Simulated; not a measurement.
`CB(O)[SiH3]` + `FCCl` → `OB([SiH3])C(F)Cl` + CH₄  (formal exchange of groups at a B–C bond)

Gas-phase electronic energies from the program, PBE0-D4/def2-TZVP geometries. CCSD(T)/CBS adds triple-zeta CCSD(T) − MP2 to the extrapolated MP2 energy (def2 sets, frozen cores). This one scheme is used for every species. Functionals use def2-TZVPP. Each species was taken in one conformer, which may not be the lowest.

`CB(O)[SiH3]`:

```xyz
11

C     0.667   -1.272    0.822
B     0.513    0.132    0.152
O     1.571    0.982    0.215
Si   -1.210    0.696   -0.794
H    -0.104   -1.419    1.587
H     0.504   -2.069    0.088
H     1.648   -1.415    1.282
H     1.419    1.828   -0.213
H    -1.097    2.077   -1.354
H    -2.373    0.683    0.138
H    -1.538   -0.221   -1.923
```

`FCCl`:

Cartesian coordinates in Å:
```
F 0.359 -1.209 -0.504
C -0.126 -0.033 -0.038
Cl 1.175 0.942 0.653
H -0.849 -0.230 0.753
H -0.560 0.529 -0.864
```

`OB([SiH3])C(F)Cl`:

```xyz
11

O    -0.968    1.201   -1.059
B    -0.220    0.385   -0.290
Si   -1.098   -0.695    1.187
C     1.348    0.268   -0.553
F     2.045   -0.182    0.527
Cl    1.456   -0.942   -1.873
H    -0.488    1.679   -1.745
H    -0.778   -0.064    2.499
H    -0.576   -2.088    1.207
H    -2.575   -0.726    1.026
H     1.854    1.164   -0.926
```

CH₄:

Cartesian coordinates in Å:
```
C 0.000 0.000 0.000
H -0.987 -0.165 0.431
H 0.327 1.016 0.220
H -0.047 -0.141 -1.080
H 0.707 -0.710 0.428
```

| level | ΔE (kJ/mol) |
| --- | --- |
| ωB97M-V | 0.4 |
| PBE | 3.8 |
| r2SCAN | 0.5 |
| PBE0 | 6.6 |
| MP2/def2-TZVPP | 1.1 |
| CCSD(T)/def2-TZVPP | 0.7 |
| SCS-MP2/def2-QZVPP | 2.8 |
| CCSD/CBS(def2) | 3.8 |

**Question.** What does CCSD(T)/CBS give? (Estimate.)

**Answer.** The program gave: +1.5 kJ/mol. The listed levels differ from it by -1.1, 2.3, -1.0, 5.1, -0.4, -0.8, 1.3, 2.3 kJ/mol.

Largest T1 diagnostic among the species: 0.013.

The D4 term adds −6.2 kJ/mol with B3LYP and −3.5 kJ/mol with PBE0; it sums over pairs of atoms, weighted by their polarisabilities, and B3LYP, whose exchange is more repulsive, gets the larger term. In def2-TZVPP, CCSD(T) changes the Hartree–Fock value by −8.0 kJ/mol (the triples alone add −2.3 kJ/mol) and MP2 changes it by −7.7 kJ/mol.

B3LYP here is the variant with VWN-RPA as its local correlation; programs differ in this.

CCSD(T)/CBS has its own doubt, a few kJ/mol and more with outer-core shells, so smaller differences from it don't rank the levels.

Wall times of runs on species here (5 to 11 atoms): PBE0-D4/def2-TZVPP single point (4 runs), 0.25 to 4.1 s each; B97M-V/def2-TZVPP single point (3 runs), 1 to 11 s each; PBE0-D4/def2-TZVP vibrational analysis (3 runs), 1.7 s to 3.1 min each; CCSD(T)/def2-QZVPP single point (2 runs), 4.8 to 20 s each; PBE0-D4/def2-TZVP relaxation (3 runs), 0.85 to 63 s each; CCSD(T)/def2-TZVPP single point (4 runs), 0.55 s to 4.9 min each. They ran on 2 to 4 threads of Arm Neoverse V2 or Intel Xeon Platinum 8259CL (where recorded). Some hosts were shared, so the times are rough. The program was a development build.
